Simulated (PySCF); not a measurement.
**Question.** Write Cartesian coordinates for `FC(F)(F)Sc1cccnc1` as optimised with PBE0-D3(BJ)/def2-SVP.

**Answer.** 
```xyz
15
C6H4F3NS angstrom
F      2.0940    1.3902   -1.1535
C      2.5981    0.5647   -0.2404
F      2.6316   -0.6478   -0.7823
F      3.8404    0.9431    0.0299
S      1.6605    0.5984    1.3157
C      0.0998    0.0422    0.6773
C     -0.8533    0.9497    0.2134
C     -2.0673    0.4512   -0.2477
C     -2.2717   -0.9288   -0.2206
N     -1.3667   -1.7986    0.2207
C     -0.2083   -1.3235    0.6607
H     -0.6367    2.0202    0.2152
H     -2.8456    1.1196   -0.6216
H     -3.2194   -1.3509   -0.5744
H      0.5302   -2.0476    1.0225
```

Orientation and origin are arbitrary. Atoms count from 1 in this order. All 3 C–F bonds measure 1.326 to 1.330 Å. N10 (pyridine-type nitrogen) is bent (angle 118.0°). The 6-membered ring C6–C7–C8–C9–N10–C11 has internal angles of 118.0° to 123.6° (sum 720°, against 720° for a flat polygon); it is planar, 0.00 Å rms from its mean plane, widest ring torsion 0°. S5 (sulfide sulfur) is bent (angle 98.0°).

Bonds between heavy atoms (Å): F1–C2 1.330, C2–F3 1.329, C2–F4 1.326, C2–S5 1.817, S5–C6 1.776, C6–C7 1.395, C7–C8 1.391, C8–C9 1.395, C9–N10 1.331, N10–C11 1.327, C6–C11 1.400.

Method: PBE0-D3(BJ)/def2-SVP geometry optimisation, gas phase in PySCF.

Point group: C1 (no symmetry element, even within 0.4 Å). Stationary, but not proved a minimum. One conformer, not necessarily the lowest (C2–S5–C6–C7 -91°).

Time: 3.7 min wall, 8.7 min CPU; peak memory 0.83 GiB. Hardware: 2 threads of an Intel Xeon Platinum 8259CL at 2.50 GHz, shared host with 96 logical CPUs at a one-minute load of 70. This is the geometry optimisation.
